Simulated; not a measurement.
An input meant for triphenylsulfonium tris(triflyl)methide (C22H15F9O6S4) (charge 0, singlet; scaled by 1.25).

```yaml
crystal:
  periodic: [false, false, false]
  atoms:
    - {symbol: O, position_ang: [0.925807, -3.420986, -4.366098]}
    - {symbol: S, position_ang: [1.404130, -2.106989, -3.167842]}
    - {symbol: O, position_ang: [1.051576, -2.338813, -1.353400]}
    - {symbol: C, position_ang: [0.656845, -0.198766, -3.891600]}
    - {symbol: S, position_ang: [0.996514, 1.563887, -2.688966]}
    - {symbol: O, position_ang: [2.412527, 1.152820, -1.539479]}
    - {symbol: O, position_ang: [-0.536371, 2.345471, -1.977428]}
    - {symbol: C, position_ang: [1.941288, 3.267274, -4.112186]}
    - {symbol: F, position_ang: [2.629188, 2.594753, -5.470682]}
    - {symbol: F, position_ang: [3.139559, 4.003803, -3.192753]}
    - {symbol: F, position_ang: [0.805684, 4.403117, -4.523694]}
    - {symbol: S, position_ang: [-0.618123, -0.050963, -5.644008]}
    - {symbol: O, position_ang: [-0.091533, -1.152965, -7.016309]}
    - {symbol: O, position_ang: [-0.940301, 1.756911, -5.882301]}
    - {symbol: C, position_ang: [-2.729970, -0.930643, -4.964227]}
    - {symbol: F, position_ang: [-3.566004, 0.222787, -4.060559]}
    - {symbol: F, position_ang: [-2.541597, -2.303551, -4.019253]}
    - {symbol: F, position_ang: [-3.625304, -1.308191, -6.320999]}
    - {symbol: C, position_ang: [3.811659, -1.970019, -3.303888]}
    - {symbol: F, position_ang: [4.349871, -3.374161, -4.033101]}
    - {symbol: F, position_ang: [4.287057, -0.655799, -4.213435]}
    - {symbol: F, position_ang: [4.475290, -1.864611, -1.769443]}
    - {symbol: C, position_ang: [-4.900641, -2.578145, 0.840424]}
    - {symbol: C, position_ang: [-4.385669, -1.426196, -0.379935]}
    - {symbol: C, position_ang: [-2.835792, -0.623532, -0.238629]}
    - {symbol: C, position_ang: [-1.835731, -0.988665, 1.157133]}
    - {symbol: S, position_ang: [0.147403, 0.062701, 1.166251]}
    - {symbol: C, position_ang: [-0.296826, 2.059812, 2.094049]}
    - {symbol: C, position_ang: [0.808525, 3.345131, 1.635424]}
    - {symbol: C, position_ang: [0.550217, 4.942212, 2.307855]}
    - {symbol: C, position_ang: [-0.800386, 5.241071, 3.388446]}
    - {symbol: C, position_ang: [-1.910260, 3.945529, 3.802294]}
    - {symbol: C, position_ang: [-1.667418, 2.335073, 3.152706]}
    - {symbol: C, position_ang: [1.362957, -0.989798, 2.743761]}
    - {symbol: C, position_ang: [1.272597, -0.557118, 4.443574]}
    - {symbol: C, position_ang: [2.285673, -1.422098, 5.582556]}
    - {symbol: C, position_ang: [3.368339, -2.685356, 5.020764]}
    - {symbol: C, position_ang: [2.502630, -1.934011, 2.150753]}
    - {symbol: C, position_ang: [2.452630, -2.234011, 2.150753]}
    - {symbol: C, position_ang: [-2.314565, -2.142164, 2.385990]}
    - {symbol: C, position_ang: [-3.869360, -2.936586, 2.214982]}
    - {symbol: H, position_ang: [-6.113830, -3.213800, 0.713442]}
    - {symbol: H, position_ang: [-5.176773, -1.157958, -1.470977]}
    - {symbol: H, position_ang: [-2.405527, 0.276864, -1.186178]}
    - {symbol: H, position_ang: [1.819930, 3.093368, 0.737409]}
    - {symbol: H, position_ang: [1.399226, 5.966536, 1.960698]}
    - {symbol: H, position_ang: [-1.001864, 6.501762, 3.900537]}
    - {symbol: H, position_ang: [-2.981519, 4.189236, 4.629816]}
    - {symbol: H, position_ang: [-2.541078, 1.315650, 3.447772]}
    - {symbol: H, position_ang: [0.439502, 0.447483, 4.873108]}
    - {symbol: H, position_ang: [2.232210, -1.097284, 6.918347]}
    - {symbol: H, position_ang: [4.164087, -3.353348, 5.922172]}
    - {symbol: H, position_ang: [4.309900, -4.063516, 2.871200]}
    - {symbol: H, position_ang: [2.493289, -2.519691, 0.805334]}
    - {symbol: H, position_ang: [-1.487316, -2.430974, 3.444573]}
    - {symbol: H, position_ang: [-4.269508, -3.850480, 3.161705]}
basis:
  gaussian: {orbitals: cc-pVDZ, fitting: {mean_field: def2-universal-jkfit}}
hamiltonian: {xc: {name: r2SCANh}}
scf: {lower_state_search: full}
```

```sh
$ dft run in.yaml --threads 4 --pin off --events-out ev --progress --plain --max-ram 46080MiB --backend cuda --devices 0, --max-vram 37GiB
```

Output, abridged:

```
Functional definition: r2SCANh
  name "r2SCANh"
  cite "Bursch, Neugebauer, Ehlert & Grimme, J. Chem. Phys. 156, 134105 (2022) doi:10.1063/5.0086040"
  cite "Furness, Kaplan, Ning, Perdew & Sun, J. Phys. Chem. Lett. 11, 8208 (2020) doi:10.1021/acs.jpclett.0c02405"
  cite "Furness, Kaplan, Ning, Perdew & Sun, J. Phys. Chem. Lett. 11, 9248 (2020) doi:10.1021/acs.jpclett.0c03077"
  parent r2scan
  parameter a = 0.1
  parameter k0 = 0.174
  parameter k1 = 0.065
  parameter a1 = 4.9479
  exchange = (1 - a)*r2scan_x(k0 = k0, k1 = k1, a1 = a1) + a*exact_x
  correlation = r2scan_c
3587 factors; integrals over basis functions are off by at most 5.3e-1 eV
mean field evaluation 1: about -102472.5504 eV, gradient 1.9e2 eV
mean field evaluation 2: about -102472.5825 eV, gradient 1.9e2 eV
mean field evaluation 4: about -101943.0037 eV, gradient 3.5e2 eV
mean field evaluation 8: about -102558.7970 eV, gradient 3.2e1 eV
mean field evaluation 16: about -102565.0651 eV, gradient 5.4e-1 eV
mean field evaluation 32: about -102565.0715 eV, gradient 6.9e-5 eV
mean field evaluation 64: about -102565.1200 eV, gradient 1.0e0 eV
mean field evaluation 96: about -102562.6702 eV, gradient 1.9e1 eV
mean field evaluation 128: about -102563.1886 eV, gradient 6.8e0 eV
mean field evaluation 160: about -102565.1011 eV, gradient 4.3e0 eV
mean field evaluation 192: about -102463.0329 eV, gradient 1.9e2 eV
mean field evaluation 224: about -102561.0137 eV, gradient 2.5e1 eV
mean field evaluation 256: about -102565.1732 eV, gradient 4.9e-1 eV
mean field evaluation 288: about -102560.4311 eV, gradient 1.3e1 eV
mean field evaluation 320: about -102564.5126 eV, gradient 5.9e0 eV
mean field -102565.20279614 eV, -3769.2016815666 hartree, gradient 1.7e-6 eV, S^2 0.000000; 18 other end points of the search recorded, 0 dependent functions left out
reference -102565.20282020 eV, -3769.2016824509 hartree; 170, 170 occupied and 495, 495 virtual orbitals, 3587 factors
Total energy: -102565.20282020 eV, -3769.2016824509 hartree
```

Problem. Something in this input is off. What?

Solution. One atom was put on top of another. The calculation finished and met its thresholds. The result belongs to that input, not to the species as meant.

Cost: the calculation behind this (56 atoms in its input) took 1.8 min on one NVIDIA H100 GPU, with 4 threads of AMD EPYC 7R13. The host and GPU were shared with other jobs. The program was a development build.
